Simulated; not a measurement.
Cl IX, configuration [He] 2s1.5 2p5.5 (fractional occupations, a model configuration). All-electron calculation, scalar-relativistic Kohn-Sham, RPBE, spin-polarised, spherical densities, point nucleus; open shells are filled with parallel spins first. Program: a radial shooting solver on a logarithmic mesh with Libxc functionals.

Radial electron density D(r) = 4 pi r^2 rho(r):

r (bohr),D(r) (e/bohr),spin D(r)
0.004668,0.7710,0.0153
0.005221,0.9449,0.0187
0.005839,1.156,0.0229
0.006531,1.410,0.0279
0.007306,1.715,0.0340
0.008171,2.079,0.0412
0.00914,2.513,0.0497
0.01031,3.065,0.0605
0.01153,3.672,0.0724
0.01289,4.378,0.0862
0.01442,5.192,0.102
0.01613,6.119,0.120
0.01804,7.163,0.140
0.02018,8.322,0.162
0.02275,9.681,0.187
0.02545,11.04,0.212
0.02846,12.46,0.237
0.03184,13.89,0.262
0.03561,15.30,0.285
0.03983,16.60,0.304
0.04455,17.73,0.319
0.05023,18.66,0.329
0.05618,19.20,0.330
0.06284,19.35,0.326
0.07029,19.10,0.317
0.07862,18.46,0.307
0.08794,17.49,0.304
0.09836,16.30,0.316
0.1109,14.97,0.359
0.124,13.86,0.442
0.1387,13.08,0.578
0.1552,12.76,0.775
0.1736,12.96,1.03
0.1942,13.64,1.34
0.2172,14.66,1.68
0.2448,15.84,2.02
0.2739,16.71,2.29
0.3063,17.06,2.45
0.3426,16.68,2.47
0.3832,15.51,2.35
0.4286,13.62,2.09
0.4794,11.22,1.73
0.5406,8.443,1.29
0.6046,5.976,0.906
0.6763,3.888,0.577
0.7564,2.307,0.332
0.8461,1.239,0.172
0.9464,0.5956,0.0787
1.059,0.2519,0.0315
1.193,0.08531,0.00996
1.335,0.02629,0.00283
1.493,0.006774,0.000661
1.67,0.001431,0.000124
1.868,0.0002426,0.0000181

D(r) has 2 maxima, at r = 0.0618, 0.306 bohr, and minima at 0.158 bohr, inside which lie 2.22 electrons.

Timing: the calculation behind this took 0.14 s of wall time on one thread (processor not recorded).
